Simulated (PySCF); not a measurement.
## Computed vibrations of Eu(mal)3

Eu(mal)3 (singlet in the valence; each metal's 4f electrons, 6 of them, lie in its core potential, out of spins and levels). PySCF 2.14.0, RKS PBE0, Eu lcecp-1-SVP with ECP52, O def2-SVP, C def2-SVP, H def2-SVP; non-relativistic Hamiltonian with scalar-relativistic core potentials where named; density fitting; no spin-orbit coupling. Central differences of gradients.

```xyz
25

Eu    0.0000    0.0000    0.0000
O     1.8634   -0.6013    1.2569
O     1.8634    0.6014   -1.2569
C     3.1124   -0.5293    1.1084
C     3.1124    0.5293   -1.1084
C     3.7857    0.0000    0.0000
H     3.7360   -0.9252    1.9357
H     3.7360    0.9252   -1.9357
H     4.8764    0.0000    0.0000
O    -0.4109    1.9144    1.2569
O    -1.4525    1.3130   -1.2569
C    -1.0979    2.9601    1.1084
C    -2.0146    2.4308   -1.1084
C    -1.8929    3.2785    0.0000
H    -1.0668    3.6981    1.9357
H    -2.6693    2.7729   -1.9357
H    -2.4382    4.2231    0.0000
O    -1.4525   -1.3131    1.2569
O    -0.4109   -1.9144   -1.2569
C    -2.0146   -2.4308    1.1084
C    -1.0978   -2.9601   -1.1084
C    -1.8928   -3.2785    0.0000
H    -2.6693   -2.7729    1.9357
H    -1.0667   -3.6981   -1.9357
H    -2.4382   -4.2231    0.0000
```

Run from Python with OMP_NUM_THREADS=8. Where DIIS fails, smearing, a level shift and second-order steps follow.
It took 13 min on 8 threads of Arm Neoverse V1 (shared host).

(1) What are the harmonic wavenumbers and infrared intensities?

(2) Is this a minimum?

An lcecp potential fixes the number of 4f electrons, so in runs with it no electron can move into or out of that shell.

Results:

(1) Modes are labelled in D3; negative numbers are unstable modes, those under 60 cm⁻¹ near the noise; a finer grid moves soft modes by up to 10 cm⁻¹.
```
cm⁻¹  km/mol  symmetry
  29     0.3         e
  29     0.3         e
  40     0.1        a2
  43     0.1         e
  43     0.1         e
  45     0.0        a1
 111     5.2        a2
 144     9.0         e
 144     9.0         e
 192     0.0        a1
 224    29.8         e
 224    29.8         e
 255     4.7         e
 255     4.7         e
 260     0.0        a1
 262     1.1         e
 262     1.1         e
 265    13.5        a2
 351   117.2         e
 351   117.2         e
 376     0.0        a1
 399    11.9        a2
 403    60.0         e
 403    60.0         e
 502    67.6        a2
 503     9.9         e
 503     9.9         e
 803     8.2        a2
 804    15.9         e
 804    15.9         e
 929     3.9         e
 929     3.9         e
 930     0.0        a1
1018     2.1        a2
1018     5.7         e
1018     5.7         e
1040    13.4         e
1040    13.4         e
1042     0.0        a1
1054     0.0         e
1054     0.0         e
1054     0.0        a1
1145     7.6        a2
1145     1.2         e
1145     1.2         e
1371    28.9         e
1371    28.9         e
1376   174.0        a2
1417   188.9         e
1417   188.9         e
1420     0.0        a1
1539     5.7         e
1539     5.7         e
1544     1.5        a2
1572   134.6         e
1572   134.6         e
1586  1155.1        a2
1725  1064.2         e
1725  1064.2         e
1750     0.0        a1
3050     8.6         e
3050     8.6         e
3050   198.9        a2
3050   141.6         e
3050   141.6         e
3053     0.0        a1
3241     0.0        a1
3241     2.8         e
3241     2.8         e
```

(2) Yes, within the noise of the softest modes. Ideal gas at 298.15 K and 1 bar: S = 603.8 J/(mol K), Cp = 261.7 J/(mol K), H − H(0 K) = 49.5 kJ/mol (rigid rotor, harmonic modes, spin degeneracy alone, that of the 4f electrons in the core included; the modes under 60 cm⁻¹ make these uncertain).
